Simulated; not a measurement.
Species: At12+. Configuration: [Xe] 4f14 5d5. Calculated with a radial shooting solver on a logarithmic mesh with Libxc functionals: scalar-relativistic Kohn-Sham, BLYP, spin-polarised, spherical densities, finite nucleus; open shells are filled with parallel spins first (spin-orbit coupling, left out, can overturn this in heavy ions); Fermi nuclear charge, rms radius 5.5391 fm.

Unscreened Slater integrals over Kohn-Sham orbitals (hartree). They are taken over the spin-up orbitals. Empty in this configuration: 6s.

integral,value
"F0(5d,5d)",0.90603
"F2(5d,5d)",0.48698
"F4(5d,5d)",0.33382
"F0(5d,5p)",0.96685
"F2(5d,5p)",0.51102
"G1(5d,5p)",0.63533
"G3(5d,5p)",0.40287
"F0(5d,5s)",1.0043
"G2(5d,5s)",0.45018
"F0(5d,4f)",1.1379
"F2(5d,4f)",0.31535
"F4(5d,4f)",0.15526
"G1(5d,4f)",0.095876
"G3(5d,4f)",0.098414
"G5(5d,4f)",0.081412
"F0(5d,6s)",0.69610
"G2(5d,6s)",0.12910
"F0(5p,5p)",1.0469
"F2(5p,5p)",0.56924
"F0(5p,5s)",1.0988
"G1(5p,5s)",0.73866
"F0(5p,4f)",1.2824
"F2(5p,4f)",0.40767
"G2(5p,4f)",0.13710
"G4(5p,4f)",0.12257
"F0(5p,6s)",0.71854
"G1(5p,6s)",0.073339
"F0(5s,5s)",1.1630
"F0(5s,4f)",1.3977
"G3(5s,4f)",0.17349
"F0(5s,6s)",0.73290
"G0(5s,6s)",0.046538
"F0(4f,4f)",2.1935
"F2(4f,4f)",1.1151
"F4(4f,4f)",0.71611
"F6(4f,4f)",0.52018
"F0(4f,6s)",0.79399
"G3(4f,6s)",0.036112
"F0(6s,6s)",0.60673

Derived for the open shells (J is the average intra-shell exchange parameter used in DFT+U). 5d: Racah B = F2/49 - 5 F4/441 = 0.006154 hartree, C = 35 F4/441 = 0.02649 hartree, C/B = 4.31, F4/F2 = 0.685, J = (F2 + F4)/14 = 0.05863 hartree.

Timing: the calculation behind this took 0.29 s on one thread (processor not recorded).
